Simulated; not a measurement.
Reactions of C₄H₆O₃ (`COC(=O)CC=O`).

Gas-phase electronic energies from the program, PBE0-D4/def2-TZVP geometries. CCSD(T)/CBS is the MP2 limit (def2-TZVPP, def2-QZVPP) plus CCSD(T) − MP2 in def2-TZVPP, frozen cores. This one scheme is used for every species, atoms too. For atomizations the MP2-based limit and the directly extrapolated one differ by several kJ/mol either way, and by 10 to 25 for some Ge, Se and Sn compounds, so smaller differences from it don't rank the levels. DFT in def2-TZVPP. No spin–orbit coupling; open shells (•) take unrestricted orbitals. Spin–orbit coupling would lower the free atoms: a little for C, O. Bonds to Br, Ge, Se are less sure, by a few kJ/mol each and by 10 to 20 or more in all where they break to atoms, as the def2 sets lack core-valence functions. Scalar relativity is left out up to krypton. Each species was taken in one conformer, which may not be the lowest.

```json
{"reaction": "`COC(=O)CC=O` → `CC1COC(=O)O1`", "r2SCAN-D4 (kJ/mol)": "-65"}
{"reaction": "`COC(=O)CC=O` + H₂O → `COC(=O)O` + acetaldehyde", "r2SCAN-D4 (kJ/mol)": "-31"}
{"reaction": "`COC(=O)CC=O` + `C#CCO` → `C#CCOC(=O)OC` + acetaldehyde", "r2SCAN-D4 (kJ/mol)": "-32"}
{"reaction": "`COC(=O)CC=O` → 4 C• + 6 H• + 3 O•", "r2SCAN-D4 (kJ/mol)": "5656"}
{"reaction": "`COC(=O)CC=O` + CH₄ → `CCC(=O)OC` + `C=O`", "r2SCAN-D4 (kJ/mol)": "41"}
{"reaction": "`COC(=O)CC=O` + H₂ → `O=CCC=O` + CH₃OH", "r2SCAN-D4 (kJ/mol)": "44"}
{"reaction": "`COC(=O)CC=O` + HBr → `O=CCBr` + `COC=O`", "r2SCAN-D4 (kJ/mol)": "44"}
{"reaction": "`COC(=O)CC=O` + `[GeH3][SeH]` → `O=C[Se][GeH3]` + `COC(C)=O`", "r2SCAN-D4 (kJ/mol)": "-38"}
{"reaction": "`COC(=O)CC=O` + CH₄ → `CC(=O)CC=O` + CH₃OH", "r2SCAN-D4 (kJ/mol)": "74"}
{"reaction": "`COC(=O)CC=O` + `OCO` → `O=CCOCO` + `COC=O`", "r2SCAN-D4 (kJ/mol)": "61"}
```

Task: Give the CCSD(T)/CBS values in the same order. (An estimate is asked.)

Result: The calculation gave: -59, -16, -23, 5614, 31, 30, 41, -27, 63, 64 kJ/mol.

Largest T1 diagnostic: 0.016, for `O=CCC=O`.

Wall times of runs on species here (2 to 14 atoms): PBE0-D4/def2-TZVPP single point (22 runs), 0.05 to 6.5 s each on 2 to 4 threads, plus one NVIDIA H100 GPU for 2 of the runs; PBE0-D4/def2-TZVP vibrational analysis (18 runs), 0.15 s to 5.7 min each on 2 to 4 threads, plus one NVIDIA H100 GPU for 2 of the runs. They ran on various AMD EPYC, Arm Neoverse and Intel Xeon processors (where recorded). Some hosts and some GPUs were shared, and the program was a development build.
